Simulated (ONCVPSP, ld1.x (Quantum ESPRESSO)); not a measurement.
Pseudopotentials across the periodic table

Generated with ld1.x 7.5 (TM, RRKJ, ultrasoft, PAW), atompaw 4.2 or ONCVPSP 4.0.1. The cutoff is in Ry: for ld1.x and atompaw files where the sum of valence levels is converged to 10 mRy in a Bessel basis, for ONCV files where the hardest occupied wave has 1 mHa per electron of residual kinetic energy. The error is the largest all-electron minus pseudo excitation energy over each file’s own four to seven test configurations (ionisations up to +4, promotions, holes and added fractions of an electron), all of which were solved. The labels leave out finer settings (local radius, basis sizes, second energies), which also bear on the numbers. Spin-polarised tests are not counted. The rows are a selection from randomly drawn settings: files with unsolved tests, undetermined cutoffs or missed reference levels are left out.

A true bound ghost makes a file unfit for plane-wave use even where its test errors are small: the radial tests pick states by their node count and pass the ghost by.

| element | potential | cutoff (Ry) | largest error (meV) | bound ghosts |
| --- | --- | --- | --- | --- |
| O | ONCV, PBE, scalar-relativistic, rc 0.70/2.00 (sp), local smoothed, core correction yes, reference 2s2 2p3.5, qcut 9.3/5.8, projectors 2/2 | 83 | +3048 | none |
| S | ONCV, PBE, scalar-relativistic, rc 0.90/0.65 (sp), local smoothed, core correction yes, reference 2s2 2p6 3s2 3p3, qcut 16.5/18.6, projectors 2/2 | 320 | -435 | none |
| As | ONCV, PBE, scalar-relativistic, rc 1.30/2.10/0.60 (spd), local smoothed, core correction yes, reference 3d10 4s2 4p3, qcut 3.9/4.3/16.2, projectors 2/2/2 | 1216 | -688 | s, p |
| Ag | TM semilocal, LDA (PZ), scalar-relativistic, rc 2.65/2.65/1.20 (spd), local d, core correction yes, reference 4d10 5s1 5p0 | 80 | -838 | none |
| At | PAW, LDA (PZ), scalar-relativistic, rc 1.85/2.15/1.80 (spd), local smoothed, core correction yes, reference 5d10 6s2 6p5 | 45 | -94 | none |
| Th | ONCV, PBE, fully relativistic, rc 3.08/3.20/1.94/3.40 (spdf), local smoothed, core correction yes, reference 5d10 6s2 6p6 6d2 7s2, qcut 6/6.5/11.7/4.5, projectors 2/2/2/1 | 74 | -3.7 | none |

Question: Fill in the row for O: ONCV, PBEsol, non-relativistic, rc 0.85/2.15 (sp), local smoothed, core correction no, reference 2s1 2p5, qcut 9.8/7.2, projectors 2/1.

Answer: cutoff 79 Ry, largest error +1088 meV, bound ghosts: none.

Question: Fill in the row for Mo: ONCV, LDA (Perdew-Wang 92), scalar-relativistic, rc 1.75/2.05/1.85 (spd), local smoothed, core correction yes, reference 4s2 4p6 4d4 5s2, qcut 7.5/7.4/10.2, projectors 2/2/2.

Answer: cutoff 45 Ry, largest error -5.1 meV, bound ghosts: none.

Question: Fill in the row for At: TM, PBE, scalar-relativistic, rc 1.35/1.65/1.45/1.80 (spdf), local s, core correction no, reference 5d10 6s2 6p5.

Answer: cutoff 110 Ry, largest error +89 meV, bound ghosts: p.

Time and hardware: 9 timed runs behind this took 1.5 to 9.1 s of wall time each (median 4.3 s), on one thread (processor not recorded).
